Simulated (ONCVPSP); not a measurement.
LDA (Perdew-Zunger) ONCV dataset for Mo (Z = 42), fully relativistic all-electron reference.

* Element: Mo
* Generator: ONCVPSP 4.0.1
* Type: optimised norm-conserving Vanderbilt (ONCV)
* Functional: LDA (Perdew-Zunger)
* Relativity: fully relativistic
* Frozen core: [Ar] 3d10
* Valence charge: 14
* Reference configuration: 4s2 4p6 4d5.5 5s0.5
* Partial waves: 4s+5s: rc 1.75 bohr, ncon 5, nbas 9, qcut 8.7 1/bohr, 2 projectors; 4p: rc 1.70 bohr, ncon 4, nbas 8, qcut 9.1 1/bohr, 2 projectors, debl 2.4 Ha; 4d: rc 1.70 bohr, ncon 4, nbas 8, qcut 4.8 1/bohr, local
* Local potential: the d channel
* Core correction: none

Open shells are filled in proportion to 2j + 1.

All-electron outer shells of the reference configuration (LDA (Perdew-Zunger), scalar-relativistic, ld1.x):

```json
{"shell": "3d", "level (eV)": "-220.12", "outermost node (bohr)": "–", "outermost maximum (bohr)": "0.32"}
{"shell": "4s", "level (eV)": "-63.30", "outermost node (bohr)": "0.51", "outermost maximum (bohr)": "0.99"}
{"shell": "4p", "level (eV)": "-37.51", "outermost node (bohr)": "0.52", "outermost maximum (bohr)": "1.06"}
{"shell": "5s", "level (eV)": "-4.00", "outermost node (bohr)": "1.35", "outermost maximum (bohr)": "2.97"}
{"shell": "4d", "level (eV)": "-3.17", "outermost node (bohr)": "0.53", "outermost maximum (bohr)": "1.40"}
```

Results:

* Cutoffs needed: 63 Ha and 80 Ha (the cutoffs (Ha) at which the residual kinetic energy of the hardest occupied pseudo-wave falls to 1 and 0.1 mHa per electron)
* Ghost test: ghosts flagged at negative energy: p3/2 at -80.2 eV, p1/2 at -153.1 eV; GHOST(+) flagged for s at 26.9 eV; a true bound ghost makes a file unfit for plane-wave use
* Configuration tests: 1 of 4 tests not solved or not reliable

Generation and tests took about 4.4 s on one core of a shared server CPU.
